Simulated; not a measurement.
Reactions of BFH5NOSi (`NB(O)[SiH2]F`).

Program: an electronic-structure code. Geometries: PBE0-D4/def2-TZVP. ΔE: electronic, gas phase. CBS: MP2 limit from def2 TZ/QZ plus the TZ coupled-cluster correction, frozen cores. This one scheme is used for every species. DFT in def2-TZVPP. B3LYP here is the variant with VWN-RPA as its local correlation; programs differ in this. Each species was taken in one conformer, which may not be the lowest.

```csv
reaction,CCSD(T)/CBS(def2) (eV)
`NB(O)[SiH2]F` + CH₃OH → `COB(N)O` + `F[SiH3]`,-1.41
`NB(O)[SiH2]F` + `C=C[SiH2]O` → `C=C[SiH2]O[SiH2]F` + `NBO`,?
`NB(O)[SiH2]F` + `SS` → `F[SiH2]SS` + `NBO`,-0.93
`NB(O)[SiH2]F` + H–F → `NB(O)F` + `F[SiH3]`,?
`NB(O)[SiH2]F` + `NCF` → `NB(O)NCF` + `F[SiH3]`,-0.99
`NB(O)[SiH2]F` + H–F → `F[SiH2]F` + `NBO`,-1.82
`NB(O)[SiH2]F` + NH₃ → `NB(N)O` + `F[SiH3]`,-0.96
`NB(O)[SiH2]F` + `N[SiH2]S` → `N[SiH2]S[SiH2]F` + `NBO`,?
`NB(O)[SiH2]F` + `[NH2][AlH2]` → `F[SiH2][NH][AlH2]` + `NBO`,-1.08
```

**Question.** Fill in the missing values. (Best estimate.)

**Answer.** The program gave: `NB(O)[SiH2]F` + `C=C[SiH2]O` → `C=C[SiH2]O[SiH2]F` + `NBO`: -1.64 eV; `NB(O)[SiH2]F` + H–F → `NB(O)F` + `F[SiH3]`: -1.54 eV; `NB(O)[SiH2]F` + `N[SiH2]S` → `N[SiH2]S[SiH2]F` + `NBO`: -1.06 eV.

Largest T1 diagnostic: 0.013, for `NB(O)[SiH2]F`.

Wall times of runs on species here: PBE0-D4/def2-TZVP vibrational analysis (18 runs), 1.2 s to 4 min each. They ran on 2 to 4 threads of various AMD EPYC, Arm Neoverse and Intel Xeon processors (where recorded), plus one NVIDIA H100 GPU for one of the runs. Some shared hosts and GPUs; development build.
